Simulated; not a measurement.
Reaction (substitution at a C–O bond): `C[O][GeH]([F])[O]C` + `OCS[SiH3]` → `COCS[SiH3]` + `C[O][GeH]([OH])[F]`

Isolated molecules relaxed with PBE0-D4/def2-TZVP; ΔE leaves out vibrations. CCSD(T)/CBS adds triple-zeta CCSD(T) − MP2 to the extrapolated MP2 energy (def2 sets, frozen cores). Functionals use def2-TZVPP. B3LYP here is the variant with VWN-RPA as its local correlation; programs differ in this. For Ge outer-core shells are correlated without core-valence functions, which leaves a few kJ/mol of doubt a bond. Scalar relativity is left out up to krypton. Each species was taken in one conformer, which may not be the lowest.

`C[O][GeH]([F])[O]C`:

Z-matrix (Å, degrees):
```
C
O 1 1.414
H 1 1.091 2 107.6
H 1 1.094 2 111.8 3 119.2
H 1 1.097 2 111.9 3 -118.6
Ge 2 1.754 1 120.6 3 -177.3
O 6 1.742 2 107.5 1 166.3
F 6 1.738 2 105.6 1 49.4
H 6 1.524 2 116.0 1 -70.3
C 7 1.418 6 120.4 2 -50.1
H 10 1.094 7 111.4 6 -66.6
H 10 1.094 7 111.6 6 55.5
H 10 1.091 7 107.3 6 174.6
```

`OCS[SiH3]`:

Cartesian coordinates in Å:
```
O -0.363 1.092 1.751
C 0.640 0.278 1.240
S 1.154 0.682 -0.478
Si -0.288 -0.475 -1.527
H -1.157 0.982 1.219
H 1.527 0.445 1.850
H 0.384 -0.787 1.280
H -0.129 -0.170 -2.968
H -1.668 -0.118 -1.090
H -0.101 -1.929 -1.278
```

`COCS[SiH3]`:

```xyz
13

C    -0.035    0.937   -1.691
O    -0.901    0.428   -0.704
C    -0.737   -0.923   -0.451
S     0.845   -1.376    0.371
Si    0.668   -0.098    2.070
H    -0.173    0.408   -2.643
H     1.012    0.848   -1.385
H    -0.289    1.988   -1.824
H    -1.561   -1.227    0.195
H    -0.751   -1.520   -1.371
H     0.923    1.327    1.743
H    -0.694   -0.227    2.653
H     1.693   -0.565    3.036
```

`C[O][GeH]([OH])[F]`:

Z-matrix (Å, degrees):
```
C
O 1 1.416
H 1 1.095 2 111.7
H 1 1.095 2 111.3 3 122.1
H 1 1.091 2 107.5 3 -119.1
Ge 2 1.746 1 120.6 3 -51.8
F 6 1.738 2 109.0 1 -65.2
O 6 1.758 2 110.5 1 48.8
H 6 1.520 2 108.4 1 174.9
H 8 0.961 6 112.0 2 -118.6
```

```tsv
level	ΔE (kcal/mol)	difference from CCSD(T)/CBS
r2SCAN-D4	-6.2	-0.2
ωB97M-V	-6.3	-0.3
B2PLYP	-5.9	0.1
PBE	-5.6	0.4
PBE0	-5.6	0.4
B3LYP	-5.3	0.7
MP2/def2-TZVPP	-6.9	-0.9
SCS-MP2/def2-TZVPP	-6.3	-0.3
MP2/def2-QZVPP	-6.7	-0.7
MP2/CBS(def2)	-6.7	-0.7
CCSD(T)/CBS	-6.0	0
```

Largest T1 diagnostic among the species: 0.012.

The D4 term adds −0.8 kcal/mol with B3LYP and −0.4 kcal/mol with PBE0; it sums over pairs of atoms, weighted by their polarisabilities, and B3LYP, whose exchange is more repulsive, gets the larger term. In def2-TZVPP, CCSD(T) changes the Hartree–Fock value by −1.3 kcal/mol (the triples alone add −0.3 kcal/mol) and MP2 changes it by −2.0 kcal/mol.

CCSD(T)/CBS has its own doubt, a few kJ/mol and more with outer-core shells, so smaller differences from it don't rank the levels.

Wall times of runs on species here (10 to 13 atoms): PBE0-D4/def2-TZVPP single point (4 runs), 2.2 to 4.3 s each on 2 to 4 threads, plus one NVIDIA H100 GPU for one of the runs; r2SCAN-D4/def2-TZVPP single point (4 runs), 2.7 to 7 s each on 2 to 4 threads, plus one NVIDIA H100 GPU for one of the runs; B97M-V/def2-TZVPP single point, 14 s on 2 threads; MP2/def2-QZVPP single point (4 runs), 4.7 to 29 s each on 2 to 4 threads, plus one NVIDIA H100 GPU for 2 of the runs; CCSD(T)/def2-TZVPP single point (4 runs), 7 s to 3.1 min each on 2 to 4 threads, plus one NVIDIA H100 GPU for 2 of the runs; PBE0-D4/def2-TZVP vibrational analysis, 3 min on 2 threads. They ran on various AMD EPYC and Arm Neoverse processors. The hosts and some GPUs were shared, so the times are rough. The program was a development build.
